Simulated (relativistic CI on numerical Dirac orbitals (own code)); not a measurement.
Line list: Electric-dipole lines, Ac⁴⁰⁺

Calculated at this level of theory: Dirac-Coulomb-Breit CI, orbitals from a KLI potential per configuration, QED by a radiative potential, unscaled Slater integrals (own radial code, finite nucleus).

CI space (outside the closed core [Ar] 3d10): 4s2 4p6 4d10 4f3, 4s2 4p6 4d9 4f4, 4s2 4p6 4d10 4f2 5s, 4s2 4p5 4d10 4f4, 4s2 4p6 4d10 4f2 5p, 4s2 4p6 4d10 4f 5s2, 4s 4p6 4d10 4f4, 4s2 4p4 4d10 4f5, 4s2 4p6 4d10 4f 5s 5p, 4s2 4p6 4d10 4f2 5d, 4s2 4p6 4d9 4f3 5s, 4s2 4p6 4d10 4f 5p2, 4s2 4p6 4d10 4f 5s 5d, 4s2 4p6 4d9 4f2 5s2, 4s2 4p6 4d10 4f2 5f, 4s2 4p6 4d9 4f3 5p, 4s2 4p6 4d10 4f 5p 5d, 4s2 4p6 4d10 4f2 5g, 4p6 4d10 4f5, 4s2 4p6 4d10 4f2 6s, 4s2 4p6 4d10 4f 5d2, 4s2 4p6 4d10 4f2 6p, 4s2 4p5 4d10 4f3 5s, 4s2 4p5 4d10 4f2 5s2, 4s2 4p6 4d10 4f2 6d, 4s2 4p6 4d10 4f2 6g, 4s2 4p6 4d10 4f2 7s, 4s 4p6 4d10 4f2 5s2, 4p6 4d10 4f4 5s. Levels of other configurations are missing.

| λ vac (nm) | Lower | Upper | A (s⁻¹) | gf | Branching (%) |
| --- | --- | --- | --- | --- | --- |
| 3.8576 | 4s2 4p6 4d10 4f3 4I°_9/2 [1] | 4s2 4p6 4d9 4f4 4G_11/2 [297] | 8.28e+10 | 2.22e-01 | 76.3 |
| 3.8657 | 4s2 4p6 4d10 4f3 4I°_9/2 [1] | 4s2 4p6 4d9 4f4 4G_11/2 [290] | 1.36e+11 | 3.65e-01 | 72.0 |
| 3.8710 | 4s2 4p6 4d10 4f3 4I°_9/2 [1] | 4s2 4p6 4d9 4f4 4K_11/2 [283] | 5.57e+11 | 1.50e+00 | 87.3 |
| 3.8925 | 4s2 4p6 4d10 4f3 4I°_9/2 [1] | 4s2 4p6 4d9 4f4 4H_11/2 [259] | 7.42e+10 | 2.02e-01 | 76.6 |
| 3.9127 | 4s2 4p6 4d10 4f3 4G°_5/2 [4] | 4s2 4p6 4d9 4f4 2F_5/2 [376] | 1.97e+11 | 2.71e-01 | 56.1 |
| 3.9151 | 4s2 4p6 4d10 4f3 4I°_11/2 [3] | 4s2 4p6 4d9 4f4 4K_13/2 [359] | 2.29e+11 | 7.36e-01 | 47.3 |
| 3.9214 | 4s2 4p6 4d10 4f3 4G°_5/2 [4] | 4s2 4p6 4d9 4f4 4H_7/2 [368] | 1.64e+11 | 3.02e-01 | 61.7 |
| 3.9452 | 4s2 4p6 4d10 4f3 2G°_9/2 [5] | 4s2 4p6 4d9 4f4 2I_11/2 [379] | 1.89e+11 | 5.29e-01 | 67.0 |
| 3.9458 | 4s2 4p6 4d10 4f3 4I°_13/2 [6] | 4s2 4p6 4d9 4f4 2K_15/2 [397] | 1.43e+11 | 5.34e-01 | 60.8 |
| 3.9486 | 4s2 4p6 4d10 4f3 4I°_13/2 [6] | 4s2 4p6 4d9 4f4 2K_15/2 [393] | 2.19e+11 | 8.19e-01 | 64.2 |
| 3.9655 | 4s2 4p6 4d10 4f3 4I°_11/2 [3] | 4s2 4p6 4d9 4f4 2I_13/2 [311] | 9.43e+10 | 3.11e-01 | 69.5 |
| 3.9821 | 4s2 4p6 4d10 4f3 4I°_9/2 [1] | 4s2 4p6 4d9 4f4 4I_9/2 [188] | 2.08e+11 | 4.95e-01 | 96.8 |
| 3.9838 | 4s2 4p6 4d10 4f3 4I°_13/2 [6] | 4s2 4p6 4d9 4f4 4K_13/2 [359] | 1.94e+11 | 6.45e-01 | 40.0 |
| 3.9867 | 4s2 4p6 4d10 4f3 4I°_9/2 [1] | 4s2 4p6 4d9 4f4 4G_9/2 [180] | 1.05e+11 | 2.50e-01 | 85.6 |
| 3.9900 | 4s2 4p6 4d10 4f3 4I°_11/2 [3] | 4s2 4p6 4d9 4f4 2I_13/2 [291] | 6.52e+10 | 2.18e-01 | 64.8 |
| 3.9964 | 4s2 4p6 4d10 4f3 4I°_11/2 [3] | 4s2 4p6 4d9 4f4 4K_11/2 [283] | 7.66e+10 | 2.20e-01 | 12.0 |
| 3.9989 | 4s2 4p6 4d10 4f3 4I°_11/2 [3] | 4s2 4p6 4d9 4f4 4G_9/2 [281] | 1.25e+11 | 2.99e-01 | 80.6 |
| 4.0085 | 4s2 4p6 4d10 4f3 4I°_9/2 [1] | 4s2 4p6 4d9 4f4 4G_7/2 [163] | 1.16e+11 | 2.24e-01 | 86.9 |
| 4.0205 | 4s2 4p6 4d10 4f3 4F°_3/2 [2] | 4s2 4p6 4d9 4f4 4G_5/2 [227] | 1.40e+11 | 2.04e-01 | 70.9 |
| 4.0248 | 4s2 4p6 4d10 4f3 2G°_9/2 [5] | 4s2 4p6 4d9 4f4 2F_7/2 [305] | 1.51e+11 | 2.93e-01 | 63.8 |

Terms are leading LS components. Brackets give the number of a level in order of energy, since labels repeat. The list gives strong lines, with weight on those to low levels, without lines whose two gauges differ by over a factor of 2.5, among the lowest 400 of 9933 levels, so that lines to higher ones, which can be the strongest, are missing. Levels whose partners in the same complex of configurations lie outside the list can be far off, and so can their lines. Rates are taken at the computed energies, electric ones in the length gauge.

At this charge energies of transitions that change n are usually good to better than 1 %, and those within a shell (Δn = 0) to a few per cent. Terms inside the open d or f shell come out 10 to 20 % too wide with unscaled integrals.

LS names give the leading component of a level, which can be under half, so a name can repeat, a term be missing and a line seem to break the LS rules.

Cost: the run behind this took 17 s (wall time) on one thread (processor not recorded).
